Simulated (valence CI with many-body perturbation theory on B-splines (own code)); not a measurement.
**Fr LVI: electric-dipole lines**

Calculated by configuration interaction combined with many-body perturbation theory (CI+MBPT): four valence electrons over a frozen Dirac-Fock core [Ar] 3d10, a basis of 11 s, 11 p, 9 d, 7 f, 5 g, 2 h, 1 i functions for each j, with the one-electron correlation potential Σ1 (screened to all orders), the two-electron term Σ2, the three-electron term Σ3, Breit, model QED; selected single and double excitations, second order for the rest (own B-spline code, finite nucleus).

No measured spectrum was set against this ion. As an estimate, large intervals hold to a few tenths of a per cent, small ones and those within an open d or f shell to about a per cent.

Lines 51 to 100 of 258 in falling wavelength, among levels below 64.659 Ry, chosen from the strongest by gf and those to the six lowest levels. Wavelengths and rates use the calculated energies. Electric multipoles are in the length gauge, E1 and E2 with the static RPA response of the core. Weak lines are less certain than strong ones. Lines between different terms over intervals too small for the method are left out, as are lines whose strength nearly cancels. The highest levels of a list are the least certain.

Levels are named by their leading jj configuration (3d3/2^4 stands for four electrons in 3d with j = 3/2), which in mixed levels can hold well under half, so a name can repeat and another be missing. Letters in brackets count levels of one name in rising energy.

```csv
λ vac (nm),Upper,Lower,A (s⁻¹),S (a.u.) with core polarisation,S without
8.355,(4s 4p1/2 4p3/2 4d5/2) J=3 [c],(4s^2 4p3/2 4d5/2) J=4,3.92e+10,7.89e-02,8.33e-02
8.352,(4s 4p1/2 4p3/2 4d3/2) J=1 [d],(4s^2 4p3/2 4d3/2) J=2,2.75e+10,2.37e-02,2.50e-02
8.314,(4s 4p1/2 4p3/2^2) J=1 [b],(4s^2 4p3/2^2) J=2,2.84e+10,2.42e-02,2.55e-02
8.286,(4p1/2^2 4p3/2^2) J=2,(4s 4p1/2 4p3/2^2) J=3,8.38e+10,1.18e-01,1.24e-01
8.262,(4s 4p1/2^2 4p3/2) J=1,(4s^2 4p1/2 4p3/2) J=1,1.80e+10,1.50e-02,1.58e-02
8.255,(4s 4p1/2 4p3/2 4d5/2) J=4 [c],(4s^2 4p3/2 4d5/2) J=4,1.85e+10,4.62e-02,4.87e-02
8.201,(4s 4p1/2 4p3/2 4d3/2) J=2 [d],(4s^2 4p3/2 4d3/2) J=3,4.73e+10,6.44e-02,6.80e-02
7.706,(4p1/2^2 4p3/2^2) J=2,(4s 4p1/2 4p3/2^2) J=2 [a],2.52e+10,2.85e-02,3.01e-02
6.783,(4s 4p1/2^2 4d3/2) J=1,(4s 4p1/2^2 4p3/2) J=1,3.77e+10,1.74e-02,1.83e-02
6.726,(4s 4p1/2 4p3/2 4d3/2) J=2 [a],(4s 4p1/2 4p3/2^2) J=3,2.73e+10,2.05e-02,2.16e-02
6.607,(4s 4p1/2^2 4d3/2) J=2,(4s 4p1/2^2 4p3/2) J=1,4.16e+09,2.96e-03,3.13e-03
6.597,(4s 4p1/2 4p3/2 4d3/2) J=3 [a],(4s 4p1/2 4p3/2^2) J=3,1.40e+10,1.39e-02,1.45e-02
6.575,(4s 4p1/2 4p3/2 4d3/2) J=2 [b],(4s 4p1/2 4p3/2^2) J=2 [b],2.92e+10,2.05e-02,2.16e-02
6.533,(4s 4p1/2^2 4d5/2) J=3,(4s^2 4p1/2 4d3/2) J=2,4.71e+07,4.53e-05,4.73e-05
6.383,(4s^2 4p1/2 4d3/2) J=2,(4s^2 4p1/2 4p3/2) J=2,2.95e+10,1.89e-02,1.99e-02
6.211,(4s^2 4p1/2 4d3/2) J=2,(4s^2 4p1/2 4p3/2) J=1,2.17e+09,1.28e-03,1.34e-03
6.203,(4s 4p1/2^2 4d5/2) J=2,(4s^2 4p1/2 4d3/2) J=2,1.92e+09,1.13e-03,1.19e-03
6.164,(4s 4p1/2^2 4d3/2) J=1,(4s 4p1/2^2 4p3/2) J=2,1.14e+10,3.97e-03,4.17e-03
6.018,(4s 4p1/2^2 4d3/2) J=2,(4s 4p1/2^2 4p3/2) J=2,4.53e+10,2.44e-02,2.55e-02
5.683,(4s^2 4p1/2 4d3/2) J=1,(4s^2 4p1/2 4p3/2) J=2,1.75e+07,4.74e-06,5.82e-06
5.584,(4s 4p1/2^2 4f5/2) J=3,(4s 4p1/2^2 4d5/2) J=3,2.15e+10,1.29e-02,1.35e-02
5.547,(4s^2 4p1/2 4d3/2) J=1,(4s^2 4p1/2 4p3/2) J=1,2.29e+10,5.79e-03,6.05e-03
5.368,(4s 4p1/2^2 4f7/2) J=3,(4s 4p1/2^2 4d5/2) J=2,2.70e+11,1.44e-01,1.51e-01
5.303,(4s^2 4p1/2 4f7/2) J=3,(4s^2 4p1/2 4d5/2) J=3,2.70e+10,1.39e-02,1.46e-02
5.297,(4s^2 4p1/2 4f7/2) J=4,(4s^2 4p1/2 4d5/2) J=3,2.68e+11,1.77e-01,1.84e-01
5.276,(4s^2 4p1/2 4f7/2) J=3,(4s^2 4p1/2 4d5/2) J=2,3.23e+11,1.64e-01,1.71e-01
5.256,(4s 4p1/2 4p3/2 4d5/2) J=1 [a],(4s 4p1/2 4p3/2^2) J=1 [b],8.15e+10,1.75e-02,1.83e-02
5.233,(4s 4p1/2^2 4f7/2) J=4,(4s 4p1/2^2 4d5/2) J=3,2.65e+11,1.68e-01,1.75e-01
5.151,(4s 4p1/2 4p3/2 4d5/2) J=2 [b],(4s 4p1/2 4p3/2^2) J=2 [b],1.57e+11,5.30e-02,5.55e-02
5.143,(4s 4p1/2^2 4f7/2) J=3,(4s 4p1/2^2 4d5/2) J=3,2.68e+10,1.26e-02,1.32e-02
5.109,(4s 4p1/2 4p3/2 4d5/2) J=2 [b],(4s 4p1/2 4p3/2^2) J=1 [a],5.16e+10,1.70e-02,1.78e-02
5.006,(4s 4p1/2 4p3/2 4d5/2) J=1 [b],(4s 4p1/2 4p3/2^2) J=1 [b],1.05e+11,1.95e-02,2.05e-02
4.974,(4s 4p1/2 4p3/2 4d5/2) J=1 [a],(4s 4p1/2 4p3/2^2) J=0,1.57e+11,2.86e-02,3.00e-02
4.971,(4s 4p1/2^2 4d5/2) J=2,(4s 4p1/2^2 4p3/2) J=1,4.09e+11,1.24e-01,1.30e-01
4.970,(4s 4p1/2 4p3/2 4d5/2) J=1 [b],(4s 4p1/2 4p3/2^2) J=2 [b],9.13e+10,1.66e-02,1.74e-02
4.951,(4s 4p1/2 4p3/2 4d5/2) J=3 [a],(4s 4p1/2 4p3/2^2) J=3,1.05e+11,4.39e-02,4.60e-02
4.925,(4s^2 4p3/2 4d5/2) J=2,(4s^2 4p3/2^2) J=2,3.65e+11,1.08e-01,1.13e-01
4.880,(4s^2 4p1/2 4d5/2) J=2,(4s^2 4p1/2 4p3/2) J=2,8.22e+10,2.36e-02,2.47e-02
4.870,(4s 4p1/2 4p3/2 4d5/2) J=2 [a],(4s 4p1/2 4p3/2^2) J=2 [a],3.78e+11,1.08e-01,1.13e-01
4.860,(4s 4p1/2 4p3/2 4d5/2) J=1 [c],(4s 4p1/2 4p3/2^2) J=1 [b],8.59e+10,1.46e-02,1.53e-02
4.858,(4s^2 4p1/2 4d5/2) J=3,(4s^2 4p1/2 4p3/2) J=2,4.94e+11,1.95e-01,2.05e-01
4.843,(4s 4p1/2 4p3/2 4d5/2) J=0,(4s 4p1/2 4p3/2^2) J=1 [b],6.28e+11,3.52e-02,3.69e-02
4.842,(4s 4p1/2 4p3/2 4d5/2) J=3 [b],(4s 4p1/2 4p3/2^2) J=3,3.05e+11,1.20e-01,1.25e-01
4.830,(4s 4p1/2 4p3/2 4d5/2) J=2 [c],(4s 4p1/2 4p3/2^2) J=1 [b],9.24e+10,2.57e-02,2.69e-02
4.811,(4s 4p1/2^2 4d5/2) J=3,(4s 4p1/2^2 4p3/2) J=2,4.92e+11,1.89e-01,1.98e-01
4.796,(4s 4p1/2 4p3/2 4d5/2) J=2 [c],(4s 4p1/2 4p3/2^2) J=2 [b],1.24e+11,3.39e-02,3.55e-02
4.789,(4s 4p1/2 4p3/2 4d5/2) J=1 [c],(4s 4p1/2 4p3/2^2) J=1 [a],6.21e+11,1.01e-01,1.06e-01
4.788,(4s 4p1/2 4p3/2 4d5/2) J=4 [b],(4s 4p1/2 4p3/2^2) J=3,3.63e+11,1.77e-01,1.85e-01
4.779,(4s^2 4p1/2 4d5/2) J=2,(4s^2 4p1/2 4p3/2) J=1,5.92e+11,1.60e-01,1.67e-01
4.779,(4s^2 4p1/2 4f5/2) J=2,(4s^2 4p1/2 4d3/2) J=1,2.50e+11,6.72e-02,7.03e-02
```

Time and hardware: the calculation behind this took 3.3 min (wall time) on one thread of Arm Neoverse V1. The host was shared with other jobs.
